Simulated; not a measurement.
All-electron atom: Ge4+ in [Ar] 3d10. Method: scalar-relativistic Kohn-Sham, LDA (Slater exchange, Perdew-Wang correlation), spin-polarised, spherical densities, point nucleus; computed with a radial shooting solver on a logarithmic mesh with Libxc functionals.

X-ray form factor f0, the Fourier transform of the density (f0(0) = 28):

sin(theta)/lambda (1/angstrom)  f0 (electrons)
0.05                                    27.805
0.1                                     27.233
0.15                                    26.328
0.2                                     25.152
0.25                                    23.778
0.3                                     22.281
0.4                                     19.183
0.5                                     16.271
0.6                                     13.765
0.8                                     10.148
1                                        8.045
1.25                                     6.625
1.5                                      5.766
2                                        4.420

The calculation behind this needed 0.17 s on one thread (processor not recorded).
